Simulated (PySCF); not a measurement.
C₂H₁₀AlP, neutral, multiplicity 1. Atoms are numbered in the order given.

```xyz
14

Al     0.7602     0.5231     0.0000
H      0.5266     2.1087     0.0000
C      1.2629    -0.3445     1.7076
H      0.7119     0.0547     2.5769
H      2.3356    -0.1739     1.9144
H      1.1186    -1.4392     1.6908
C      1.2629    -0.3445    -1.7076
H      2.3356    -0.1739    -1.9144
H      0.7119     0.0547    -2.5769
H      1.1186    -1.4392    -1.6908
P     -1.7702    -0.0668     0.0000
H     -2.5825     0.3847     1.0724
H     -2.1787    -1.4267     0.0000
H     -2.5825     0.3847    -1.0724
```

Geometry: B3LYP-D3(BJ)/def2-SVP.

These are TDDFT-ωB97X/def2-SVPD run with PySCF values and carry that method's errors.

Vertical excitations.  State labels are in the subgroup Cs.

Computed UV-visible absorptions:
```
state  symmetry  energy (eV)  λ (nm)      f                                                                 main pairs
-----  --------  -----------  ------  -----  -------------------------------------------------------------------------
S1           A'         6.89     180  0.061                                                         HOMO−1→LUMO+1 68 %
S2           A"         6.93     179  0.066                         HOMO→LUMO+1 47 %, HOMO→LUMO 30 %, HOMO→LUMO+3 10 %
S3           A'         7.16     173  0.083                                         HOMO→LUMO+2 75 %, HOMO−1→LUMO 14 %
S4           A"         7.22     172  0.071                        HOMO−1→LUMO+2 50 %, HOMO→LUMO 16 %, HOMO→LUMO+3 9 %
S5           A"         7.42     167  0.004   HOMO−2→LUMO+2 32 %, HOMO−1→LUMO+2 24 %, HOMO→LUMO 14 %, HOMO→LUMO+3 13 %
S6           A'         7.54     164  0.008   HOMO−2→LUMO+1 45 %, HOMO−1→LUMO 13 %, HOMO−2→LUMO+3 9 %, HOMO−2→LUMO 9 %
S7           A"         7.63     163  0.031                      HOMO−2→LUMO+2 39 %, HOMO→LUMO+3 38 %, HOMO→LUMO+1 8 %
S8           A"         7.66     162  0.000   HOMO→LUMO+1 26 %, HOMO→LUMO 25 %, HOMO−2→LUMO+2 15 %, HOMO−1→LUMO+2 13 %
S9           A'         7.68     161  0.047                      HOMO−1→LUMO 55 %, HOMO−2→LUMO+1 13 %, HOMO→LUMO+2 8 %
S10          A'         7.74     160  0.004                                     HOMO−1→LUMO+3 68 %, HOMO−1→LUMO+1 12 %
T1           A'         6.45     192      0                  HOMO−2→LUMO+1 42 %, HOMO−1→LUMO+1 27 %, HOMO−2→LUMO+3 9 %
T2           A"         6.52     190      0                                                         HOMO−2→LUMO+2 77 %
T3           A'         6.62     187      0  HOMO−1→LUMO+1 35 %, HOMO−2→LUMO+1 12 %, HOMO→LUMO+2 11 %, HOMO−1→LUMO 9 %
T4           A"         6.70     185      0                         HOMO→LUMO+1 37 %, HOMO→LUMO 24 %, HOMO→LUMO+3 10 %
```
Triplets are in the Tamm–Dancoff approximation, which puts them higher than full response would, so one can lie above its singlet here.
